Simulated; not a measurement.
All-electron atom: the krypton ion Kr+ in [Ar] 3d10 4s2 4p3 5p2 (not the ground configuration). All-electron calculation, non-relativistic Kohn-Sham, PBEsol, spin-unpolarised, spherical densities, point nucleus. Program: a radial shooting solver on a logarithmic mesh with Libxc functionals.

Normalised radial functions P(r) = r R(r), r in bohr:

r,3d,4p
0.003875,0.0000,0.0025
0.006017,0.0002,0.0057
0.009417,0.0006,0.0131
0.01462,0.0021,0.0288
0.0227,0.0073,0.0599
0.03525,0.0236,0.1150
0.05474,0.0712,0.1932
0.08499,0.1939,0.2586
0.132,0.4551,0.2151
0.2049,0.8692,-0.0333
0.3182,1.2630,-0.3619
0.494,1.2973,-0.3474
0.767,0.8773,0.2020
1.191,0.3535,0.7839
1.849,0.0699,0.7689
2.871,0.0047,0.3170
4.458,0.0001,0.0507
6.923,0.0000,0.0020
10.75,0.0000,0.0000

3d: eigenvalue -109.97 eV, 0 radial nodes, <r> = 0.552 bohr, 90 % of the charge inside 0.902 bohr. 4p: eigenvalue -30.274 eV, 2 radial nodes at r = 0.196, 0.672 bohr, <r> = 1.69 bohr, 90 % of the charge inside 2.51 bohr.

Timing: the run behind this took 0.08 s on one thread (processor not recorded).
